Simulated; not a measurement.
Es I, configuration [Rn] 5f11 7s2 (the NIST ground configuration).

All-electron calculation, Dirac Kohn-Sham, PBE, spin-unpolarised, spherical densities, finite nucleus; open shells are shared between the two j in proportion to 2j + 1; Fermi nuclear charge, rms radius 5.85 fm (estimated from 0.836 A^(1/3) + 0.57 fm). Program: a radial shooting solver on a logarithmic mesh with Libxc functionals.

Energy parts (hartree):
| part | energy |
|---|---|
| total | -33969.5901 |
| kinetic | 43412.6129 |
| electron-nucleus | -89374.3077 |
| Hartree | 12542.1012 |
| exchange-correlation | -549.9965 |

Orbitals (lengths in bohr, moments of r in powers of bohr):
| orbital | occ. | eigenvalue (hartree) | <r^2> | <r> |
|---|---|---|---|---|
| 1s1/2 | 2 | -5092.975 | 0.0002116 | 0.01220 |
| 2s1/2 | 2 | -978.7199 | 0.003076 | 0.05032 |
| 2p1/2 | 2 | -947.5976 | 0.002077 | 0.04025 |
| 2p3/2 | 4 | -743.6770 | 0.003233 | 0.05148 |
| 3s1/2 | 2 | -252.6840 | 0.01996 | 0.1315 |
| 3p1/2 | 2 | -238.1364 | 0.01776 | 0.1229 |
| 3p3/2 | 4 | -190.2541 | 0.02379 | 0.1430 |
| 3d3/2 | 4 | -167.2749 | 0.01768 | 0.1227 |
| 3d5/2 | 6 | -158.0024 | 0.01926 | 0.1285 |
| 4s1/2 | 2 | -66.99793 | 0.09117 | 0.2839 |
| 4p1/2 | 2 | -60.22506 | 0.08997 | 0.2809 |
| 4p3/2 | 4 | -47.28724 | 0.1158 | 0.3193 |
| 4d3/2 | 4 | -36.56156 | 0.1130 | 0.3132 |
| 4d5/2 | 6 | -34.25137 | 0.1209 | 0.3243 |
| 4f5/2 | 6 | -20.11920 | 0.1100 | 0.3076 |
| 4f7/2 | 8 | -19.48173 | 0.1137 | 0.3129 |
| 5s1/2 | 2 | -15.29153 | 0.3747 | 0.5787 |
| 5p1/2 | 2 | -12.50665 | 0.3998 | 0.5964 |
| 5p3/2 | 4 | -9.18881 | 0.5154 | 0.6775 |
| 5d3/2 | 4 | -5.10441 | 0.6267 | 0.7427 |
| 5d5/2 | 6 | -4.61235 | 0.6747 | 0.7706 |
| 6s1/2 | 2 | -2.11627 | 1.836 | 1.281 |
| 6p1/2 | 2 | -1.29436 | 2.312 | 1.431 |
| 6p3/2 | 4 | -0.79017 | 3.353 | 1.719 |
| 5f5/2 | 4.71429 | -0.19957 | 1.632 | 1.140 |
| 7s1/2 | 2 | -0.14764 | 17.35 | 3.899 |
| 5f7/2 | 6.28571 | -0.13412 | 1.818 | 1.192 |
| 7p1/2 | 0 | -0.04796 | 34.69 | 5.460 |
| 6d3/2 | 0 | -0.03352 | 18.00 | 3.729 |
| 6d5/2 | 0 | -0.01945 | 24.90 | 4.354 |

The highest occupied level is 5f7/2 at -3.649 eV. The electron density at the nucleus is 1.12e+07 e/bohr^3. The density falls to 0.001 e/bohr^3 at r = 5.05 bohr. Summed over all electrons, <r^2> = 89.64 bohr^2, which gives a Langevin (diamagnetic) susceptibility term of -71 x 10^-6 cm^3/mol. For comparison, the ionisation energy in NIST's Atomic Spectra Database is 6.368 eV (measured). In exact Kohn-Sham theory the highest level is minus the ionisation energy, but local and semilocal functionals leave it too shallow, through self-interaction and a potential that decays too fast; potentials with the right tail come closer.

Beside tabulated values, note that spin-unpolarised runs miss the spin-polarisation part of the exchange energy of open shells.

The calculation behind this took 0.3 s on one thread of Arm Neoverse N1. The host was shared with other jobs.
